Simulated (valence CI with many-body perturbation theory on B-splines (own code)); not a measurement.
Results of a calculation; reference values are marked as such.
# Lv¹⁰⁹⁺: magnetic and hyperfine properties of the levels

Level of theory: valence CI with perturbative core correlation (CI+MBPT): five valence electrons over a frozen Dirac-Fock core [He], a basis of 9 s, 9 p, 8 d, 6 f, 3 g, 1 h functions for each j, with the one-electron correlation potential Σ1, the two-electron term Σ2, the three-electron term Σ3, Breit, model QED; selected CI, second order for the rest (own B-spline code, finite nucleus).

No measured spectrum was set against this ion. As an estimate, large intervals hold to a few tenths of a per cent, small ones and those within an open d or f shell to about a per cent. Among the levels kept, up to 1400 cm⁻¹ of a level comes from second order outside the variational space, and about a tenth of that is noise between levels of different J, which matters for small intervals. The start configuration was taken from a lighter ion of the sequence.

A/g_I is the dipole constant over the nuclear g factor μ/I (μ in nuclear magnetons, uniformly magnetised nucleus), B/Q the quadrupole constant per barn. Both hold the static response of the core; the bare values leave it out. Large factors of s and p1/2 electrons are usually good to 5 to 10 %; those of open d and f shells near neutrality can be off by tens of per cent, and small factors of p3/2, d and f electrons come from cancelling terms and can be off by a factor of two or in sign, in half-filled shells by more. B is blank for J = 1/2, where it vanishes, and for nearly pure S terms. Energies count from the lowest level.

Levels are named by their leading jj configuration (3d3/2^4 stands for four electrons in 3d with j = 3/2), which in mixed levels can hold well under half, so a name can repeat and another be missing. Letters in brackets count levels of one name in rising energy.

```
                             Level  E (× 10³ cm⁻¹)      g  A/g_I (MHz)  A/g_I bare  B/Q (MHz/b)  B/Q bare
        (2s^2 2p1/2^2 2p3/2) J=3/2            0.00  1.244      3760000     3820000      8360000   8370000
        (2s^2 2p1/2 2p3/2^2) J=3/2          110180  1.387    -2.61e+07   -2.60e+07       172000    172000
        (2s^2 2p1/2 2p3/2^2) J=5/2          110250  1.094     3.37e+07    3.37e+07        -4320     -4330
        (2s^2 2p1/2 2p3/2^2) J=1/2          111250  0.508     1.53e+08    1.53e+08                       
        (2s 2p1/2^2 2p3/2^2) J=5/2          114750  1.366     7.14e+07    7.08e+07       401000    401000
        (2s 2p1/2^2 2p3/2^2) J=1/2          116500  1.860     3.42e+08    3.39e+08                       
        (2s 2p1/2^2 2p3/2^2) J=3/2          116540  1.119    -6.40e+07   -6.32e+07      -336000   -337000
           (2s^2 2p1/2^2 3s) J=1/2          161370  1.943     9.79e+07    9.72e+07                       
        (2s^2 2p1/2^2 3p1/2) J=1/2          162780  0.602     4.71e+07    4.70e+07                       
        (2s^2 2p1/2^2 3p3/2) J=3/2          195290  1.294      1230000     1260000      2850000   2850000
        (2s^2 2p1/2^2 3d3/2) J=3/2          196500  0.758       676000      676000       534000    535000
        (2s^2 2p1/2^2 3d5/2) J=5/2          202670  1.163       210000      210000       471000    472000
              (2s^2 2p3/2^3) J=3/2          222300  1.238      3810000     3880000     -8600000  -8610000
      (2s 2p1/2 2p3/2^3) J=3/2 [a]          225800  1.550     6.77e+07    6.69e+07     -6430000  -6430000
          (2s 2p1/2 2p3/2^3) J=5/2          226040  1.214     1.02e+08    1.01e+08     -8870000  -8890000
      (2s 2p1/2 2p3/2^3) J=3/2 [b]          227370  0.915      5170000     5660000     -3400000  -3410000
          (2s 2p1/2 2p3/2^3) J=1/2          227410  1.287    -1.60e+08   -1.58e+08                       
           (2p1/2^2 2p3/2^3) J=3/2          232570  1.241      3590000     3780000     -8430000  -8440000
           (2s^2 2p1/2^2 4s) J=1/2          251140  1.970     3.90e+07    3.87e+07                       
        (2s^2 2p1/2^2 4p1/2) J=1/2          251660  0.632     1.92e+07    1.91e+07                       
        (2s^2 2p1/2^2 4p3/2) J=3/2          264990  1.311       536000      550000      1260000   1260000
        (2s^2 2p1/2^2 4d3/2) J=3/2          265470  0.776       294000      295000       255000    256000
        (2s^2 2p1/2^2 4d5/2) J=5/2          268120  1.179       102000      102000       215000    215000
        (2s^2 2p1/2^2 4f5/2) J=5/2          268270  0.835        74100       74100        68200     68500
        (2s^2 2p1/2^2 4f7/2) J=7/2          269450  1.123        35400       35400        69600     69900
   (2s^2 2p1/2 2p3/2 3s) J=3/2 [a]          272060  1.605      3860000     3740000      5610000   5620000
       (2s^2 2p1/2 2p3/2 3s) J=5/2          272110  1.235     5.28e+07    5.26e+07      8360000   8370000
       (2s^2 2p1/2 2p3/2 3s) J=1/2          272210  1.250    -7.78e+07   -7.73e+07                       
   (2s^2 2p1/2 2p3/2 3s) J=3/2 [b]          272260  0.872     3.65e+07    3.66e+07      4590000   4600000
    (2s^2 2p1/2 2p3/2 3p1/2) J=1/2          273350  1.695    -6.07e+07   -6.05e+07                       
(2s^2 2p1/2 2p3/2 3p1/2) J=3/2 [a]          273360  1.059     2.78e+07    2.78e+07      1630000   1630000
    (2s^2 2p1/2 2p3/2 3p1/2) J=5/2          273370  0.968     4.25e+07    4.25e+07      8320000   8330000
(2s^2 2p1/2 2p3/2 3p1/2) J=3/2 [b]          274480  1.241      6420000     6480000      8450000   8460000
       (2s 2p1/2^2 2p3/2 3s) J=5/2          276080  1.507     9.05e+07    8.97e+07      8440000   8450000
   (2s 2p1/2^2 2p3/2 3s) J=3/2 [a]          276640  1.339     1.01e+08    1.00e+08      4060000   4070000
    (2s 2p1/2^2 2p3/2 3p1/2) J=5/2          277560  1.240     8.02e+07    7.96e+07      8370000   8380000
(2s 2p1/2^2 2p3/2 3p1/2) J=3/2 [a]          277650  1.561     9.90e+07    9.81e+07      5710000   5720000
       (2s 2p1/2^2 2p3/2 3s) J=1/2          277660  0.798    -1.41e+08   -1.39e+08                       
   (2s 2p1/2^2 2p3/2 3s) J=3/2 [b]          277930  1.320    -3.64e+07   -3.59e+07      6320000   6320000
    (2s 2p1/2^2 2p3/2 3p1/2) J=1/2          279020  1.243    -1.24e+08   -1.23e+08
```

Time and hardware: the calculation behind this took 2.6 min on one thread of AMD EPYC 7R43 (Zen 3). The host was shared with other jobs.
